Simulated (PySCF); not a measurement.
These 2 structures share the formula C6H5FO. The calculation used PBE0-D3(BJ)/def2-SVP geometry optimisation, gas phase in PySCF 2.14.0. Energies are electronic, without zero-point or thermal terms, for one conformer each. No frequencies were run at this level. Point groups hold within 0.08 Å.

Question: Order them by energy at this level, lowest first, and give relative energies in kJ/mol.
A. `[OH:1][c:2]1[cH:3][cH:4][c:5]([F:6])[cH:7][cH:8]1` with H–O1–C2–C3 0°
B. `[OH:1][c:2]1[cH:3][cH:4][cH:5][cH:6][c:7]1[F:8]` with H–O1–C2–C3 180°

Answer: B (0.0), A (3.0).

Neighbours about 10 kJ/mol apart or less (Oc1ccccc1F and Oc1ccc(F)cc1) can change places with a better method, another conformer or zero-point energy.

```tsv
SMILES	E (Eh)	E rel (kJ/mol)	dipole (D)	point group	A, B, C (MHz)
Oc1ccccc1F	-405.97494	0.0	0.60	Cs	3374, 2232, 1343
Oc1ccc(F)cc1	-405.97378	3.0	2.08	Cs	5653, 1457, 1159
```

Question: How do the relative energies change in single points at PBE0/pcSseg-1 (no added dispersion term) on the same geometries?

Answer: 
| SMILES | PBE0-D3(BJ)/def2-SVP (kJ/mol) | PBE0/pcSseg-1 (kJ/mol) | shift |
| --- | --- | --- | --- |
| Oc1ccccc1F | 0.0 | 0.0 | 0.0 |
| Oc1ccc(F)cc1 | 3.0 | 2.7 | -0.3 |

Each column counts from its own lowest isomer. The order is unchanged; the largest shift is 0.3 kJ/mol.

Question: As an exercise, what shares would exp(−E/RT) give at 500 K from these electronic energies alone (no entropy, no degeneracies)?

Answer: RT = 4.157 kJ/mol: Oc1ccccc1F 67.5 %, Oc1ccc(F)cc1 32.5 %.

Wall times with 13 atoms in the input: PBE0/pcSseg-1 NMR shielding (2 runs), 13 to 16 s each; PBE0-D3(BJ)/def2-SVP geometry optimisation (2 runs), 36 to 37 s each. They ran on one thread (processor not recorded). Each time covers all that its run computed.
